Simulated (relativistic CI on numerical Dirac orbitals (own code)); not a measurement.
**Energy levels of Hs⁸¹⁺**

Calculated at this level of theory: Dirac-Coulomb-Breit CI, separate exchange-only KLI orbitals for each configuration, QED by a radiative potential, unscaled Slater integrals (own radial code, finite nucleus).

Configurations in the expansion (outside the closed core [Ne]): 3s²3p⁶3d⁹, 3s²3p⁵3d¹⁰, 3s3p⁶3d¹⁰, 3s²3p⁶3d⁸4s, 3s²3p⁶3d⁸4p, 3s²3p⁶3d⁸4d, 3s²3p⁴3d¹⁰4s, 3s²3p⁵3d⁹4s, 3s²3p⁶3d⁸4f, 3s²3p⁶3d⁷4s², 3s²3p⁴3d¹⁰4p, 3s²3p⁵3d⁹4p, 3s²3p⁴3d¹⁰4d, 3s²3p⁶3d⁷4s4p, 3s3p⁵3d¹⁰4s, 3s²3p⁵3d⁹4d. Levels of other configurations are missing.

The lowest level is 3s²3p⁶3d⁹ ²D5/2, with 100 % of that term; Hund's rules for 3s²3p⁶3d⁹ give ²D with J = 5/2, in agreement.

```
No.  Configuration  Term     J   E (eV)    %  Next component (%)  Lifetime (s)
  1      3s²3p⁶3d⁹    ²D   5/2     0.00  100                                  
  2      3s²3p⁶3d⁹    ²D   3/2   402.53  100                          1.86e-09
  3     3s²3p⁵3d¹⁰   ²P°   3/2  1046.56  100                          1.18e-13
  4     3s²3p⁵3d¹⁰   ²P°   1/2  3270.77  100                          6.27e-15
  5      3s3p⁶3d¹⁰    ²S   1/2  3723.80  100                          5.51e-15
  6    3s²3p⁶3d⁸4s    ⁴F   9/2  3782.22   82               18 ²G      6.68e-11
  7    3s²3p⁶3d⁸4s    ²F   7/2  3787.95   61               21 ⁴F      5.95e-12
  8    3s²3p⁶3d⁸4s    ²D   5/2  3799.34   48               44 ⁴P      1.82e-11
  9    3s²3p⁶3d⁸4s    ²D   3/2  3802.41   49               36 ²P      6.56e-12
 10    3s²3p⁶3d⁸4s    ²S   1/2  3836.44   57               29 ⁴P      1.28e-12
 11    3s²3p⁶3d⁸4p   ⁴D°   7/2  3972.67   44              26 ²F°      7.15e-12
 12    3s²3p⁶3d⁸4p   ²G°   9/2  3974.62   41              25 ⁴G°      9.36e-12
 13    3s²3p⁶3d⁸4p   ²P°   3/2  3988.92   30              29 ²D°      9.20e-12
 14    3s²3p⁶3d⁸4p   ²F°   5/2  3989.99   39              30 ²D°      9.22e-12
 15    3s²3p⁶3d⁸4p   ²P°   1/2  4025.22   67              24 ⁴D°      6.15e-12
 16    3s²3p⁶3d⁸4s    ⁴F   7/2  4184.89   76               23 ²F      1.44e-11
 17    3s²3p⁶3d⁸4s    ⁴F   5/2  4186.74   63               36 ²F      1.06e-11
 18    3s²3p⁶3d⁸4s    ⁴P   5/2  4201.28   49               23 ²F      1.15e-11
 19    3s²3p⁶3d⁸4s    ⁴P   3/2  4203.01   28               26 ²P      1.11e-11
 20    3s²3p⁶3d⁸4s    ²G   9/2  4206.81   82               18 ⁴F      1.19e-11
 21    3s²3p⁶3d⁸4s    ²G   7/2  4208.69   82               16 ²F      8.87e-12
 22    3s²3p⁶3d⁸4s    ⁴P   3/2  4211.40   63               33 ²P      1.04e-11
 23    3s²3p⁶3d⁸4s    ²P   1/2  4215.14   67               33 ⁴P      5.29e-12
 24    3s²3p⁶3d⁸4p   ⁴G°   7/2  4374.57   54              19 ²G°      1.65e-13
 25    3s²3p⁶3d⁸4p   ⁴F°   5/2  4376.58   38              27 ⁴D°      3.30e-14
 26    3s²3p⁶3d⁸4p   ²D°   3/2  4390.85   26              23 ⁴D°      8.03e-14
 27    3s²3p⁶3d⁸4p   ²D°   5/2  4393.27   29              26 ²F°      2.45e-14
 28    3s²3p⁶3d⁸4p   ²H°   9/2  4395.62   61              29 ²G°      9.46e-12
 29    3s²3p⁶3d⁸4p   ⁴P°   1/2  4398.90   51              28 ⁴D°      9.47e-12
 30    3s²3p⁶3d⁸4p   ²F°   7/2  4400.85   53              33 ²G°      1.49e-14
 31    3s²3p⁶3d⁸4p   ⁴D°   3/2  4405.40   42              31 ²P°      1.67e-14
 32    3s²3p⁶3d⁸4s    ⁴F   3/2  4597.45   65               30 ²D      2.13e-11
 33    3s²3p⁶3d⁸4s    ²F   5/2  4599.67   37               29 ²D      7.13e-12
 34    3s²3p⁶3d⁸4s    ²S   1/2  4639.94   43               37 ⁴P      5.92e-12
 35    3s²3p⁵3d⁹4s   ⁴F°   9/2  4781.25   42  33 3s²3p⁶3d⁸4p ⁴F°      1.75e-13
 36    3s²3p⁶3d⁸4p   ²D°   5/2  4783.36   47              19 ²F°      1.54e-14
 37    3s²3p⁶3d⁸4p   ²F°   7/2  4784.99   44              27 ⁴D°      7.93e-15
 38    3s²3p⁶3d⁸4p   ⁴G°  11/2  4785.69   82              18 ²H°      5.72e-14
 39    3s²3p⁶3d⁸4p   ⁴G°   5/2  4786.50   47              38 ²F°      5.58e-14
 40    3s²3p⁶3d⁸4p   ²D°   5/2  4792.27   40  16 3s²3p⁵3d⁹4s ²D°      6.47e-15
 41    3s²3p⁶3d⁸4p   ²D°   3/2  4795.59   44              29 ⁴F°      9.34e-15
 42    3s²3p⁶3d⁸4p   ²P°   3/2  4801.11   37              17 ²D°      5.86e-15
 43    3s²3p⁶3d⁸4p   ²P°   1/2  4803.12   54              22 ²S°      8.80e-14
 44    3s²3p⁵3d⁹4s   ²F°   7/2  4803.96   35  24 3s²3p⁶3d⁸4p ²F°      1.45e-14
 45    3s²3p⁵3d⁹4s   ⁴F°   9/2  4806.92   58  24 3s²3p⁶3d⁸4p ⁴F°      6.57e-14
```

Energies count from the lowest computed level; ° marks odd parity; lifetimes are radiative, by E1, M1, E2, M2 decay to levels of this space only.

The mean weight of the leading LS term, summed over parents, in these 45 levels is 57 %, and that of the leading jj configuration (from the same eigenvectors) 95 %, so jj coupling describes them better and the LS labels are nominal.

At this charge energies of transitions that change n are usually good to better than 1 %, and those within a shell (Δn = 0) to a few per cent.

LS names give the leading component of a level, which can be under half, so a name can repeat, a term be missing and a line seem to break the LS rules.

Timing: the calculation behind this needed 2.2 s of wall time on one thread (processor not recorded).
